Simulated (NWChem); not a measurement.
System meant: C5H4O; SMILES C#CC1=COC1

Input file for NWChem:

```
start job
memory heap 200 mb stack 900 mb global 1100 mb
geometry units angstroms noautosym nocenter noautoz
  C     -0.008613    -2.751885     0.000000
  C      0.045155    -1.523731     0.000000
  C      0.063134    -0.122781     0.000000
  C      0.969447     0.903326     0.000000
  O      0.096543     1.966747     0.000000
  C     -0.993946     0.973847     0.000000
  H     -0.045590    -3.831818     0.000000
  H      2.058635     1.057628     0.000000
  H     -1.611564     1.076747    -0.914886
  H     -1.611564     1.076747     0.914886
end
basis spherical
  * library def2-svp
end
dft
  xc m06-l
  iterations 150
end
property
  shielding 9 1 2 3 4 5 6 7 8 9
end
task dft property
```

End of the output:

```
 Vector   24  Occ=0.000000D+00  E= 5.433359D-02
              MO Center= -4.9D-01,  1.1D+00, -8.3D-10, r^2= 2.7D+00
   Bfn.  Coefficient  Atom+Function         Bfn.  Coefficient  Atom+Function
  ----- ------------  ---------------      ----- ------------  ---------------
    31      1.127237   3 C  s                59     -0.807813   5 O  s
    78      0.779645   6 C  py               50      0.544375   4 C  py
    73     -0.427073   6 C  s                77      0.393475   6 C  px
    45     -0.387834   4 C  s                75      0.367649   6 C  py
    64      0.331918   5 O  py               17     -0.296658   2 C  s

 center of mass
 --------------
 x =   0.02896872 y =   0.01364172 z =   0.00000000

 moments of inertia (a.u.)
 ------------------
         792.432300988559          -0.571242061378           0.000000000000
          -0.571242061378         123.315375700572           0.000000000000
           0.000000000000           0.000000000000         903.697962278802

     Multipole analysis of the density
     ---------------------------------

     L   x y z        total         alpha         beta         nuclear
     -   - - -        -----         -----         ----         -------
     0   0 0 0     -0.000000    -21.000000    -21.000000     42.000000

     1   1 0 0     -0.166732     -0.095954     -0.095954      0.025177
     1   0 1 0     -0.098531     -0.035977     -0.035977     -0.026577
     1   0 0 1     -0.000000     -0.000000     -0.000000      0.000000

     2   2 0 0    -22.417859    -48.905137    -48.905137     75.392414
     2   1 1 0     -0.050026      0.814180      0.814180     -1.678386
     2   1 0 1      0.000000      0.000000      0.000000      0.000000
     2   0 2 0    -25.117611   -225.232458   -225.232458    425.347306
     2   0 1 1     -0.000000     -0.000000     -0.000000      0.000000
     2   0 0 2    -26.429027    -16.203553    -16.203553      5.978079

          -----------------------------------------
          Chemical Shielding Tensors (GIAO, in ppm)
          -----------------------------------------

 ------------------------------------------------------------------------
  xm06: d2 not coded                    0
 ------------------------------------------------------------------------
 ------------------------------------------------------------------------
  current input line :
    25: task dft property
 ------------------------------------------------------------------------
 ------------------------------------------------------------------------
 This error has not yet been assigned to a category
 ------------------------------------------------------------------------
 For more information see the NWChem manual at https://nwchemgit.github.io

0: xm06: d2 not coded:Received an Error in Communication
```

**Question.** What is wrong, and how is it mended?

**Answer.** The program stopped with an error. Cause: this functional's second derivatives, which shieldings need, aren't coded here; the fix takes a hybrid GGA instead. This input runs:
```
start job
memory heap 200 mb stack 900 mb global 1100 mb
geometry units angstroms noautosym nocenter noautoz
  C     -0.008613    -2.751885     0.000000
  C      0.045155    -1.523731     0.000000
  C      0.063134    -0.122781     0.000000
  C      0.969447     0.903326     0.000000
  O      0.096543     1.966747     0.000000
  C     -0.993946     0.973847     0.000000
  H     -0.045590    -3.831818     0.000000
  H      2.058635     1.057628     0.000000
  H     -1.611564     1.076747    -0.914886
  H     -1.611564     1.076747     0.914886
end
basis spherical
  C library def2-svp
  O library def2-svp
  H library def2-svp
end
dft
  xc pbe0
  iterations 150
end
property
  shielding 9 1 2 3 4 5 6 7 8 9
end
task dft property
```
It converges to -267.50928 Ha (PBE0/def2-SVP, GIAO).
